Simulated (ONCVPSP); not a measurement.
**Before and after: ONCV potential for einsteinium**

ONCVPSP 4.0.1 input, shortened (lines: element, Z, core and valence counts, functional; n l f; lmax; l rc ep ncon nbas qcut; lloc lpopt rc5 dvloc0; l nproj debl; icmod fcfact rcfact), PBE, non-relativistic:

```
  Es 99.00   13    4        4      upf
    1    0    2.00
    2    0    2.00
    2    1    6.00
    3    0    2.00
    3    1    6.00
    3    2   10.00
    4    0    2.00
    4    1    6.00
    4    2   10.00
    4    3   14.00
    5    0    2.00
    5    1    6.00
    5    2   10.00
    5    3   11.00
    6    0    2.00
    6    1    6.00
    7    0    2.00
    3
    0    2.80    0.00    3    7    4.60
    1    2.75    0.00    3    7    4.90
    2    2.60    0.22    4    8    3.70
    3    0.90    0.00    4    8   14.00
    3    5    0.90    0.00
    0    2    1.30
    1    2    3.00
    2    2    3.80
    3    0    4.00
    3    4.00    1.35
```

In the d channel the program set the typed energies aside and used 0.050, 3.850 Ha.

Change: f: rc 1.34.

Cutoffs: the cutoffs (Ha) at which the residual kinetic energy of the hardest occupied pseudo-wave falls to 1 and 0.1 mHa per electron; they do not see the model core or the augmentation charge, which bear on the density cutoff. Errors are all-electron minus pseudo energies relative to the spin-unpolarised reference configuration.

**Question.** What does the change do?

**Answer.** The potential gets softer (91 Ha and 209 Ha → 71 Ha and 80 Ha); both files keep a bound ghost (p, s); the lowest positive-energy flag moves from d at 32.5 eV to s at 54.5 eV; of the 4 tests that both files solve, the error grows in 1 and shrinks in 0 by more than 15 % and 0.3 meV (median size 2.7 → 3.2 meV). A larger radius leaves more room for a smooth pseudo-wave, so fewer plane waves are needed.

| quantity | base | changed |
| --- | --- | --- |
| cutoff, loose | 91 Ha | 71 Ha |
| cutoff, tight | 209 Ha | 80 Ha |
| loose cutoff by channel | s 5.7 Ha, p 5.6 Ha, f 91 Ha | s 5.7 Ha, p 5.6 Ha, f 71 Ha |
| bound ghosts | s, p | s, p |
| GHOST(+) flags under 300 eV | d at 32.5 eV, s at 46.8 eV | s at 54.5 eV, d at 80.4 eV |
| error for 5f11 6s2 6p6 7s1, meV [ΔE 5.53 eV] | +0.1 | +0.1 |
| error for 5f11 6s2 6p6 7s0, meV [ΔE 15.82 eV] | +0.3 | +0.3 |
| error for 5f10 6s2 6p6 7s0, meV [ΔE 49.63 eV] | +61 | +61 |
| error for 5f10 6s2 6p6 6d1 7s1, meV [ΔE 18.75 eV] | -5.0 | -6.0 |
| s: phases at 2.84 bohr within 0.05 rad from the reference energy up to (Ha; the scan ends near 5) | 1.4 | 1.7 |
| p: phases at 2.79 bohr within 0.05 rad from the reference energy up to (Ha; the scan ends near 5) | 3.9 | 4.0 |
| d: phases at 2.64 bohr within 0.05 rad from the reference energy up to (Ha; the scan ends near 5) | 1.2 | 2.0 |
| rms error of d²Exc/dni dnj with the model core, mHa | 2.37 | 2.38 |

 A true bound ghost makes a file unfit for plane-wave use even where its test errors are small: the radial tests pick states by their node count and pass the ghost by.

Timing: the ONCVPSP run behind this took 8.6 s (wall time) on one thread (processor not recorded).
